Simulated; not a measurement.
PBE against PBE0 for GaBr2, multiplicity 2. Each level is taken at its own relaxed geometries (where no basis is named, def2-TZVP; DFT functionals carry a dispersion term only where D3 is named).

The structure compared is the lowest at PBE0 among those that both levels reach and that pass the checks made (modes over 15 cm⁻¹, clear bonding, no singlet with degenerate open orbitals and, where defined, T1 under 0.022 for singlets or 0.03 for open shells and <S²> within 0.1 of the pure value). Its geometry at PBE0:

```xyz
3

Ga     0.7083     0.2140     0.2084
Br    -0.4900     1.5030    -1.2957
Br    -0.2183    -1.7169     1.0875
```
Charge 0, spin multiplicity 2.

```
quantity                                 PBE   PBE0  PBE − PBE0
-------------------------------------  -----  -----  ----------
mean Br–Ga bond (Å)                    2.344  2.315      +0.029
highest mode (cm⁻¹)                      295    314         -18
harmonic zero-point energy (kcal/mol)   0.85   0.92       -0.06
```

The ab initio and DFT runs are unrestricted. Only some starts were tried; other isomers or loose complexes may lie lower. Modes are matched by rank, not by symmetry. 

PBE0 is itself an approximate functional, so these are differences between two approximations. Differences are taken before rounding.
Like structures have the same bonds, angles within 12° and torsions within 30°; open shells and d-metal species must also agree within 0.045 Å and 12 % in the top mode, and such a diatomic may not be both longer by over 0.015 Å and stiffer by over 3 % at one level, to screen out the grossest mismatches of electronic state.
Bonds are judged by distance (1.2 times the sum of covalent radii, 1.32 for bridging hydrogen, 1.5 where pieces are held stiffly; atoms across a flat four-ring of two O, N, S or halogen bridges, and doubly bridged s-block atoms, are not joined).
